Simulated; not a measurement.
`FB(F)S` + CH₃OH → `COB(F)F` + H₂S at 500 K and 1 bar (ligand exchange at a B–S bond).

Calculated with an electronic-structure code (gas phase, PBE0-D4/def2-TZVP geometries, no zero-point term in ΔE). CCSD(T)/CBS adds triple-zeta CCSD(T) − MP2 to the extrapolated MP2 energy (def2 sets, frozen cores). This one scheme is used for every species. Each species was taken in one conformer, which may not be the lowest.

| species | CCSD(T)/CBS energy (Eh) | H − E (kJ/mol) | S (J/(mol·K)) |
| --- | --- | --- | --- |
| `FB(F)S` | -622.90532 | 79.8 | 325.4 |
| CH₃OH | -115.61712 | 157.0 | 265.4 |
| `COB(F)F` | -339.57759 | 174.5 | 363.5 |
| H₂S | -398.97279 | 57.0 | 224.0 |

H − E and S are ideal-gas, rigid-rotor, harmonic terms from PBE0-D4/def2-TZVP, for one conformer and one mirror image of each species. 1 Eh = 2625.50 kJ/mol, R = 8.31446 J/(mol·K).

Problem. By hand: ΔE, ΔH, ΔS and ΔG.

Solution. ΔE = (-339.57759) + (-398.97279) − (-622.90532) − (-115.61712) = -0.02794 Eh = -73.4 kJ/mol. Δ(H − E) = 174.5 + 57.0 − 79.8 − 157.0 = -5.3, so ΔH = -78.7 kJ/mol. ΔS = 363.5 + 224.0 − 325.4 − 265.4 = -3.3 J/(mol·K). ΔG = -78.7 − 500 × (-3.3)/1000 = -77.0 kJ/mol.

Problem. By hand: the equilibrium constant, and the temperature at which ΔG would vanish if ΔH and ΔS stayed fixed.

Solution. log₁₀ K = −ΔG/(RT ln 10) = 8.0. ΔG = 0 at ΔH/ΔS = 23848 K, far beyond where these terms or the molecules hold.

The number of gas molecules stays the same, so ΔS is small and ΔH decides. A doubt of 5 kJ/mol in ΔE shifts log₁₀ K by 0.5 here. Other conformers and mirror images would add mixing entropy, several J/(mol·K) or more a flexible species. Modes under 60 cm⁻¹, often nearly free rotors, make the harmonic entropy too high. These are equilibria of isolated gas molecules and say nothing of rates. Largest T1 diagnostic: 0.013 (customary marks: 0.02 for closed shells, 0.045 for open ones).

Wall times of runs on species here (3 to 8 atoms): PBE0-D4/def2-TZVP relaxation (4 runs), 0.6 to 45 s each; PBE0-D4/def2-TZVP vibrational analysis (4 runs), 2.9 s to 1.9 min each. They ran on 2 threads of AMD EPYC 7R13 (where recorded). Some hosts were shared, and the program was a development build.
